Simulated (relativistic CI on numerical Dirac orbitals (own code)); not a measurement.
## Calculated levels, No XXVI

Method of calculation: Dirac-Coulomb-Breit CI, separate exchange-only KLI orbitals for each configuration, a model potential for QED, unscaled Slater integrals (own radial code, finite nucleus).

CI space (outside the closed core [Kr] 4d10): 4f¹⁴5s²5p⁶5d⁹, 4f¹⁴5s²5p⁶5d⁸5f, 4f¹⁴5s²5p⁵5d¹⁰, 4f¹⁴5s²5p⁶5d⁸6s, 4f¹⁴5s²5p⁶5d⁸5g, 4f¹⁴5s5p⁶5d¹⁰, 4f¹⁴5s²5p⁵5d⁹5f, 4f¹⁴5s²5p⁶5d⁸6p, 4f¹⁴5s²5p⁶5d⁷5f6s, 4f¹⁴5s²5p⁶5d⁷6s6p, 4f¹⁴5s²5p⁵5d⁹5g, 4f¹⁴5s5p⁶5d⁹5f, 4f¹⁴5s²5p⁶5d⁸6d, 4f¹⁴5s²5p⁵5d⁹6s, 4f¹⁴5s²5p⁶5d⁷5f5g, 4f¹⁴5s²5p⁶5d⁸7s, 4f¹⁴5s²5p⁶5d⁸6f, 4f¹⁴5s²5p⁶5d⁸7p, 4f¹⁴5s²5p⁵5d⁹6d, 4f¹⁴5s²5p⁶5d⁸7f, 4f¹⁴5s²5p⁶5d⁸8p, 4f¹³5s²5p⁶5d¹⁰, 4f¹⁴5s5p⁶5d⁸6s6p, 4f¹⁴5s²5p⁶5d⁷6s², 4f¹⁴5s²5p⁶5d⁶5f6s², 4f¹⁴5s²5p⁶5d⁶5g6s², 4f¹⁴5s²5p⁵5d⁷5f6s², 4f¹⁴5p⁶5d¹⁰6s, 4f¹⁴5p⁵5d¹⁰5f6s. Double excitations out of closed p, d and f shells are left out; levels of such configurations are missing from the list, as are those of other unlisted configurations, and high levels can miss mixing partners.

The lowest level is 4f¹⁴5s²5p⁶5d⁹ ²D5/2, with 100 % of that term; Hund's rules for 4f¹⁴5s²5p⁶5d⁹ give ²D with J = 5/2, in agreement.

```tsv
No.	Configuration	Term	J	E (eV)	%	Lifetime (s)	jj configuration (%)
1	4f¹⁴5s²5p⁶5d⁹	²D	5/2	0.000	100		5d5/2^5 (100)
2	4f¹⁴5s²5p⁶5d⁹	²D	3/2	19.869	100	1.51e-05	5d3/2^3 5d5/2^6 (100)
3	4f¹⁴5s²5p⁵5d¹⁰	²P°	3/2	149.279	61	1.63e-10	5p3/2^3 (61)
4	5d⁸(3F)5f	⁴D°	5/2	152.218	28	2.29e-09	5d5/2^4 5f5/2 (99)
5	5d⁸(3F)5f	⁴F°	7/2	153.160	47	4.83e-09	5d5/2^4 5f5/2 (88)
6	5d⁸(3F)5f	⁴D°	3/2	154.154	25	1.77e-10	5d5/2^4 5f5/2 (69)
7	5d⁸(3F)5f	²I°	13/2	155.235	40		5d5/2^4 5f5/2 (98)
8	5d⁸(3F)5f	⁴G°	9/2	155.280	36	1.67e-04	5d5/2^4 5f5/2 (84)
9	5d⁸(1D)5f	²F°	5/2	155.342	38	3.78e-10	5d5/2^4 5f5/2 (87)
10	5d⁸(3F)5f	⁴H°	11/2	156.307	41	1.93e-02	5d5/2^4 5f5/2 (91)
11	5d⁸(1D)5f	²G°	7/2	157.423	27	2.25e-09	5d5/2^4 5f5/2 (80)
12	5d⁸(1D)5f	²D°	3/2	157.786	48	3.61e-10	5d5/2^4 5f5/2 (90)
13	5d⁸(3F)5f	⁴I°	15/2	158.009	85	6.70e-03	5d5/2^4 5f7/2 (99)
14	5d⁸(1G)5f	²P°	1/2	158.139	45	1.16e-09	5d5/2^4 5f7/2 (98)
15	5d⁸(3F)5f	²G°	9/2	158.646	46	2.65e-05	5d5/2^4 5f7/2 (77)
16	5d⁸(3F)6s	⁴F	9/2	158.894	87	5.29e-07	5d5/2^4 6s (99)
17	5d⁸(3F)5f	⁴H°	13/2	159.251	68	4.13e-03	5d5/2^4 5f7/2 (98)
18	5d⁸(1D)5f	²G°	9/2	159.295	29	3.28e-04	5d5/2^4 5f5/2 (87)
19	5d⁸(1D)5f	²P°	1/2	159.729	51	8.98e-10	5d5/2^4 5f5/2 (98)
20	5d⁸(3F)5f	²F°	7/2	160.713	44	3.20e-09	5d5/2^4 5f7/2 (80)
21	5d⁸(3F)6s	²F	7/2	160.777	59	3.38e-08	5d5/2^4 6s (99)
22	5d⁸(1D)5f	²H°	11/2	161.158	46	6.68e-04	5d5/2^4 5f7/2 (91)
23	5d⁸(1D)6s	²D	5/2	161.801	47	1.02e-07	5d5/2^4 6s (100)
24	5d⁸(1D)6s	²D	3/2	162.687	51	4.12e-08	5d5/2^4 6s (99)
25	5d⁸(1S)5f	²F°	5/2	162.861	35	1.15e-08	5d5/2^4 5f7/2 (52)
26	5d⁸(1D)5f	²G°	9/2	163.336	43	3.25e-04	5d5/2^4 5f7/2 (93)
27	5d⁸(3F)5f	⁴G°	11/2	164.663	49	5.78e-04	5d5/2^4 5f7/2 (97)
28	5d⁸(1D)5f	²P°	3/2	165.197	28	1.12e-11	5d5/2^4 5f7/2 (55)
29	5d⁸(1S)5f	²F°	5/2	165.848	36	6.82e-10	5d5/2^4 5f5/2 (52)
30	5d⁸(3P)5f	²D°	3/2	165.870	34	2.83e-11	5d5/2^4 5f7/2 (88)
31	5d⁸(3F)5f	⁴G°	7/2	167.279	35	6.25e-12	5d5/2^4 5f7/2 (50)
32	5d⁸(1S)6s	²S	1/2	167.591	48	5.68e-08	5d5/2^4 6s (98)
33	5d⁸(3F)5f	⁴F°	5/2	167.702	28	5.57e-12	5d5/2^4 5f7/2 (54)
34	5d⁸(1S)5f	²F°	7/2	169.301	44	4.84e-10	5d5/2^4 5f7/2 (95)
35	5d⁸(3P)5f	⁴F°	3/2	170.802	78	3.98e-09	5d3/2^3 5d5/2^5 5f5/2 (95)
36	5d⁸(3F)5f	⁴D°	1/2	172.408	47	6.94e-08	5d3/2^3 5d5/2^5 5f5/2 (94)
37	5d⁸(3P)5f	⁴F°	5/2	172.872	38	2.00e-10	5d3/2^3 5d5/2^5 5f5/2 (88)
38	5d⁸(3F)5f	⁴D°	3/2	174.032	40	5.63e-10	5d3/2^3 5d5/2^5 5f5/2 (91)
39	5d⁸(3F)5f	⁴I°	11/2	174.218	62	1.26e-05	5d3/2^3 5d5/2^5 5f5/2 (97)
40	5d⁸(3F)5f	⁴H°	9/2	174.378	43	9.33e-06	5d3/2^3 5d5/2^5 5f5/2 (92)
41	5d⁸(3F)5f	⁴H°	7/2	174.815	31	2.18e-10	5d3/2^3 5d5/2^5 5f5/2 (93)
42	5d⁸(1G)5f	²K°	13/2	176.042	77	4.08e-05	5d3/2^3 5d5/2^5 5f5/2 (94)
43	5d⁸(3F)5f	⁴D°	1/2	176.486	46	1.80e-09	5d3/2^3 5d5/2^5 5f7/2 (55)
44	5d⁸(3P)5f	²G°	9/2	176.577	34	7.97e-06	5d3/2^3 5d5/2^5 5f5/2 (65)
45	5d⁸(1G)5f	²D°	5/2	176.744	46	2.49e-09	5d3/2^3 5d5/2^5 5f5/2 (88)
46	5d⁸(3P)5f	⁴G°	9/2	177.149	44	1.28e-05	5d3/2^3 5d5/2^5 5f7/2 (62)
47	5d⁸(1G)5f	²F°	7/2	177.612	30	3.60e-10	5d3/2^3 5d5/2^5 5f5/2 (49)
48	5d⁸(3F)5f	⁴I°	13/2	178.039	47	1.15e-05	5d3/2^3 5d5/2^5 5f7/2 (95)
49	5d⁸(1G)5f	²P°	1/2	178.323	37	8.92e-11	5d3/2^3 5d5/2^5 5f7/2 (50)
50	5d⁸(1G)5f	²F°	7/2	178.509	36	6.78e-10	5d3/2^3 5d5/2^5 5f7/2 (62)
51	5d⁸(3F)6s	⁴F	7/2	178.550	72	5.48e-08	5d3/2^3 5d5/2^5 6s (99)
52	5d⁸(1G)5f	²D°	3/2	178.563	35	2.52e-10	5d3/2^3 5d5/2^5 5f7/2 (90)
53	5d⁸(3F)6s	⁴F	5/2	178.817	71	8.96e-08	5d3/2^3 5d5/2^5 6s (99)
54	5d⁸(3F)5f	⁴H°	11/2	178.960	50	1.11e-05	5d3/2^3 5d5/2^5 5f7/2 (94)
55	5d⁸(3F)5f	²F°	5/2	179.077	29	9.87e-11	5d3/2^3 5d5/2^5 5f7/2 (79)
56	5d⁸(3P)5f	⁴D°	3/2	179.399	42	5.16e-10	5d3/2^3 5d5/2^5 5f5/2 (72)
57	5d⁸(1G)5f	²K°	15/2	180.124	85	4.03e-05	5d3/2^3 5d5/2^5 5f7/2 (99)
58	5d⁸(3P)5f	⁴D°	5/2	180.243	38	8.12e-10	5d3/2^3 5d5/2^5 5f5/2 (57)
59	5d⁸(3P)5f	⁴G°	7/2	180.762	29	2.36e-08	5d3/2^3 5d5/2^5 5f7/2 (60)
60	5d⁸(3F)5f	²H°	9/2	180.851	32	1.19e-06	5d3/2^3 5d5/2^5 5f7/2 (67)
61	5d⁸(3P)6s	⁴P	3/2	181.161	68	2.18e-07	5d3/2^3 5d5/2^5 6s (99)
62	5d⁸(1G)5f	²G°	7/2	181.212	39	3.27e-10	5d3/2^3 5d5/2^5 5f5/2 (66)
63	5d⁸(3P)5f	²F°	5/2	181.309	53	6.75e-10	5d3/2^3 5d5/2^5 5f7/2 (75)
64	5d⁸(1G)5f	²I°	11/2	181.342	69	2.03e-05	5d3/2^3 5d5/2^5 5f5/2 (59)
65	5d⁸(3P)6s	⁴P	5/2	181.364	44	3.64e-08	5d3/2^3 5d5/2^5 6s (100)
66	5d⁸(1G)5f	²H°	11/2	181.485	33	1.96e-05	5d3/2^3 5d5/2^5 5f7/2 (63)
67	5d⁸(3P)6s	²P	3/2	182.759	57	2.54e-08	5d3/2^3 5d5/2^5 6s (98)
68	5d⁸(1G)5f	²H°	9/2	182.881	42	6.59e-06	5d3/2^3 5d5/2^5 5f5/2 (63)
69	5d⁸(1G)6s	²G	9/2	182.927	87	4.48e-08	5d3/2^3 5d5/2^5 6s (99)
70	5d⁸(1G)6s	²G	7/2	183.342	84	4.35e-08	5d3/2^3 5d5/2^5 6s (99)
```

Energies count from the lowest computed level; ° marks odd parity; lifetimes are radiative, by E1, M1, E2, M2, E3 decay to levels of this space only; some are left blank where a channel outside the calculation adds to the decay or the decay crosses a small, uncertain gap. Percentages are summed over parent terms; the parents shown are those of the largest component, closed shells are left out there. Filled j subshells are mostly left out of the jj labels.

The mean weight of the leading LS term, summed over parents, in these 70 levels is 49 %, and that of the leading jj configuration (from the same eigenvectors) 83 %, so jj coupling describes them better and the LS labels are nominal.

At this charge energies of transitions that change n are usually good to better than 1 %, and those within a shell (Δn = 0) to a few per cent.

LS names give the leading component of a level, which can be under half, so a name can repeat, a term be missing and a line seem to break the LS rules.

Cost: the run behind this took 10 s of wall time on one thread of Arm Neoverse V2. The host was shared with other jobs, which can slow a run.
